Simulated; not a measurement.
A set of 12 reactions (redistribution), with CCSD(T)/CBS values in kJ/mol:

| reaction | ΔE |
| --- | --- |
| `C[CH]([AlH2])[AlH][SiH3]` + `B/C=N\BF` → `B/C=[N]\[AlH][SiH3]` + `C[CH]([AlH2])BF` | -54.7 |
| `CNB(F)[SiH3]` + `FB(F)F` → `FB(F)[SiH3]` + `CNB(F)F` | 1.4 |
| `F[CH]([AlH2])[SiH3]` + `[OH][In]([F])[SH]` → `[F][AlH][CH](F)[SiH3]` + `[OH][InH][SH]` | -139.4 |
| `FC([SiH3])[SiH2]Cl` + `NC1O[SiH2]1` → `N[SiH2]C(F)[SiH3]` + `ClC1O[SiH2]1` | 55.9 |
| `C[SiH2][AlH][F]` + `[SiH3][Al]([Cl])[Cl]` → `C[SiH2][Al]([F])[SiH3]` + `[Cl][AlH][Cl]` | 3.7 |
| `CCBB[SiH3]` + `F[SiH2][SeH]` → `CCB[SeH]` + `F[SiH2]B[SiH3]` | -4.6 |
| `O=C=N[SiH](F)Cl` + `C[CH](F)[SnH2][F]` → `C[C@H](F)[Si@H](F)Cl` + `O=C=[N][SnH2][F]` | 34.9 |
| `CC(F)[SiH2]F` + `OB[SiH3]` → `CC(F)[SiH2][SiH3]` + `OBF` | -47.2 |
| `C[B](F)[SbH][Cl]` + `[SiH3][GeH3]` → `C[B](F)[GeH3]` + `[SiH3][SbH][Cl]` | 2.9 |
| `[AlH2][NH][SiH2][SiH3]` + `BN=C` → `C=[N][AlH2]` + `BN[SiH2][SiH3]` | 7.7 |
| `[CH3][GeH2][TeH]` + `NB(F)S` → `NB(F)[TeH]` + `[CH3][GeH2][SH]` | 39.0 |
| `[SiH3][SiH]1C=N1` + `OBN[SiH3]` → `[SiH3]BN[SiH3]` + `O[SiH]1C=N1` | 50.7 |

Program: an electronic-structure code. Geometries: PBE0-D4/def2-TZVP. ΔE: electronic, gas phase. CCSD(T)/CBS adds triple-zeta CCSD(T) − MP2 to the extrapolated MP2 energy (def2 sets, frozen cores). This one scheme is used for every species. Double bonds are as drawn, so ΔE can hold a change between cis and trans. DFT in def2-TZVPP. B3LYP here is the variant with VWN-RPA as its local correlation; programs differ in this. def2 core potentials past Kr. For Ge, In, Sb, Se, Sn, Te outer-core shells are correlated without core-valence functions, which leaves a few kJ/mol of doubt a bond. Scalar relativity is left out up to krypton. Each species was taken in one conformer, which may not be the lowest. Close contacts that the SMILES don't draw, and that count in the energies: N···B 1.97 Å in `B/C=N\BF`; N···B 1.76 Å in `B/C=[N]\[AlH][SiH3]`.

(1) Give the mean, mean absolute and largest difference (level minus CCSD(T)/CBS, kJ/mol) for: PBE-D4, r2SCAN-D4, ωB97X-V, ωB97M-V, PBE, PBE0, B3LYP, HF/def2-TZVPP, CCSD/def2-TZVPP, MP2/def2-QZVPP, SCS-MP2/def2-QZVPP, HF/CBS(def2), MP2/CBS(def2), CCSD/CBS(def2). (Estimate.)

The largest T1 diagnostic in the set is 0.017, for `[SiH3][SiH]1C=N1` (customary mark 0.02).

CCSD(T)/CBS is a level of theory with its own doubt, and the functionals carry their triple-zeta basis error, so these figures describe this set and don't rank the functionals.

Results:

(1) The program gave:
| level | mean | mean absolute | largest |
| --- | --- | --- | --- |
| PBE-D4 | 2.6 | 4.8 | 12.4 |
| r2SCAN-D4 | 1.9 | 3.6 | 8.9 |
| ωB97X-V | -0.2 | 2.0 | -4.1 |
| ωB97M-V | 0.0 | 1.6 | 7.1 |
| PBE | 2.7 | 4.9 | 14.2 |
| PBE0 | 1.5 | 3.5 | 9.5 |
| B3LYP | 2.3 | 3.5 | 12.1 |
| HF/def2-TZVPP | 0.0 | 6.4 | 21.4 |
| CCSD/def2-TZVPP | -1.1 | 2.0 | -5.1 |
| MP2/def2-QZVPP | -0.2 | 1.6 | -4.7 |
| SCS-MP2/def2-QZVPP | -0.2 | 1.4 | 5.0 |
| HF/CBS(def2) | 0.1 | 6.6 | 21.1 |
| MP2/CBS(def2) | 0.2 | 1.7 | -4.7 |
| CCSD/CBS(def2) | -0.2 | 1.3 | -2.6 |

Wall times of runs on species here (4 to 15 atoms): PBE-D4/def2-TZVPP single point (48 runs), 0.45 to 6.5 s each on 2 to 4 threads; r2SCAN-D4/def2-TZVPP single point (48 runs), 0.75 to 12 s each on 2 to 4 threads; wB97X-V/def2-TZVPP single point (48 runs), 0.75 to 19 s each on 2 to 4 threads; CCSD(T)/def2-QZVPP single point (7 runs), 3.9 to 80 s each on 2 to 4 threads, plus one NVIDIA H100 GPU for 4 of the runs; PBE0-D4/def2-TZVP relaxation (48 runs), 2.3 s to 3.2 min each on 2 to 4 threads; CCSD(T)/def2-TZVPP single point (48 runs), 2.1 s to 23 min each on 2 to 4 threads, plus one NVIDIA H100 GPU for 4 of the runs. They ran on various AMD EPYC, Arm Neoverse and Intel Xeon processors (where recorded). Some hosts and some GPUs were shared with other jobs. The program was a development build.
